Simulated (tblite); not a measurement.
C6H6F3P.
Z-matrix (Å and degrees, GFN2-xTB geometry), rows numbered from 1:
```
F 
C   1  1.3412
F   2  1.3428  1  106.43
F   2  1.3428  1  106.44  3  -112.98
C   2  1.5221  1  112.62  3   123.54
C   5  1.5085  2  109.87  1    61.40
C   6  1.3249  5  122.42  2  -160.59
P   7  1.8149  6  122.24  5    -2.11
C   8  1.8145  7   95.53  6    34.74
C   9  1.3248  8  122.25  7   -34.72
H   5  1.0999  2  106.25  1   179.79
H   6  1.0808  5  115.98  2    18.37
H   7  1.0804  6  121.02  5  -179.00
H   8  1.4023  7   95.66  6   130.94
H   9  1.0803  8  116.64  7   148.18
H  10  1.0806  5  116.00  2   -18.32
```

All values are computed: GFN2-xTB (tblite) harmonic vibrations without scaling, gas phase. The method is semi-empirical: single wavenumbers can be off by several per cent or more. Modes of hydrogen on phosphorus can be 10 to 20 % off. One conformer, not necessarily the lowest.

Harmonic wavenumbers (cm⁻¹): 48.0, 59.3, 154.5, 184.5, 278.0, 338.3, 346.1, 361.6, 427.0, 483.0, 501.6, 513.4, 599.6, 667.0, 693.4, 706.3, 736.3, 762.8, 844.1, 868.6, 870.9, 886.9, 889.2, 980.2, 1044.9, 1046.2, 1079.3, 1153.4, 1156.0, 1185.1, 1234.4, 1241.2, 1284.2, 1318.3, 1643.0, 1679.6, 2229.0, 2877.5, 3059.9, 3061.3, 3073.7, 3075.6.

A = 2597, B = 699.6, C = 620.5 MHz; mass 166.016 u (most abundant isotopes); point group Cs, symmetry number 1.

Task: Zero-point energy?

Result: ½Σν̃ = 22822 cm⁻¹ = 65.25 kcal/mol.

Task: Give the ideal-gas entropy at 273.15 K and 1 bar in the rigid-rotor, harmonic-oscillator model (classical rotation).

Result: Translation 40.82, rotation 29.77, vibration 23.00: S = 93.6 cal/(mol K).

Task: And Cp and H(273.15 K) − H(0)?

Result: Cp = 35.13 cal/(mol K), of which vibrations give 27.18 (their classical limit is 42 R = 83.5); H(273.15 K) − H(0) = 5.61 kcal/mol without the zero-point energy, 3.44 from vibrations.

Task: How do the functions run with temperature in this model?

Result: 
```tsv
T (K)	S (cal/(mol K))	Cp (cal/(mol K))	H − H(0) (kcal/mol)	G − H(0) (kcal/mol)	ln q(vib)
100	69.5	16.3	1.19	-5.76	1.48
200	84.0	26.9	3.34	-13.46	3.59
300	97.0	38.0	6.59	-22.51	5.87
500	120.8	55.1	16.04	-44.35	10.69
800	150.0	68.9	34.88	-85.15	17.74
1000	166.0	74.3	49.24	-116.80	22.06
```

q(vib) and H(0) count from the zero-point level.

Task: Which modes carry the vibrational entropy at 273.15 K?

Result: 48.0 cm⁻¹: 4.72; 59.3 cm⁻¹: 4.31; 154.5 cm⁻¹: 2.45; 184.5 cm⁻¹: 2.12; 278.0 cm⁻¹: 1.40; 338.3 cm⁻¹: 1.08 cal/(mol K); the other 36 give 6.91 together.

Task: Blend soft modes into free rotors: weight 1/[1 + (100 cm⁻¹/ν̃)⁴] for the oscillator and the rest for a rotor with moment μB/(μ + B), μ = h/(8π²ν), B = 10⁻⁴⁴ kg m². What vibrational entropy results?

Result: 20.93 cal/(mol K) in place of 23.00, which changes −T·S at 273.15 K by +0.56 kcal/mol.

Hindered rotation and anharmonicity are outside this model. Other conformers, if any are populated, would add a mixing term that is left out.

On Arm Neoverse V2, one thread, shared host with 96 logical CPUs at a one-minute load of 33, this took 0.51 s wall. The figure is for the frequency step alone.
